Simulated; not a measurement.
Isoelectronic series with 48 electrons, all held in the configuration [Kr] 4d10 5s2, which need not be the ground one along the series. Calculated with a radial shooting solver on a logarithmic mesh with Libxc functionals: scalar-relativistic Kohn-Sham, PBEsol, spin-polarised, spherical densities, point nucleus. Total energies (hartree) and orbital eigenvalues (hartree):

| ion | E (hartree) | 5s | 4d | 4p |
|---|---|---|---|---|
| Cd | -5592.05086 | -0.20948 | -0.43106 | -2.45829 |
| Ba8+ | -8117.0280 | -4.57910 | -7.06259 | -10.44079 |
| Gd16+ | -11183.7893 | -12.12075 | -18.29278 | -23.19220 |
| Hf24+ | -14822.2661 | -22.68239 | -33.74982 | -40.39535 |
| Hg32+ | -19073.8223 | -36.36207 | -53.37122 | -62.07691 |
| Ra40+ | -23994.5909 | -53.35988 | -77.15782 | -88.34434 |
| Cm48+ | -29662.7836 | -73.98226 | -105.1361 | -119.3502 |
| Rf56+ | -36193.0469 | -98.68992 | -137.3456 | -155.2829 |
| Cn64+ | -43767.7459 | -128.2117 | -173.8298 | -196.3610 |

Timing: 9 timed runs behind this took 0.28 to 5.8 s of wall time each (median 0.31 s), on one thread of Arm Neoverse N1. The hosts were shared with other jobs, which can slow a run.
